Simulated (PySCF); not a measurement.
CuF, multiplicity 1. Atoms are numbered in the order given.

```xyz
2

Cu     0.0000     0.0000    -0.4179
F      0.0000     0.0000     1.3466
```

Geometry optimised at PBE0-D3(BJ)/def2-TZVPD. The spin state was assumed, not searched.

All values below come from PBE/def2-TZVPD (PySCF).

Mulliken values depend strongly on the basis, most of all with diffuse functions as here. ESP charges are fitted to the potential on shells at 1.4 to 2.0 van der Waals radii. Atomic charges (e):

```tsv
atom	meta-Löwdin	IAO	ESP fit	Mulliken
Cu1	0.68	0.69	0.56	0.69
F2	-0.68	-0.69	-0.56	-0.69
```
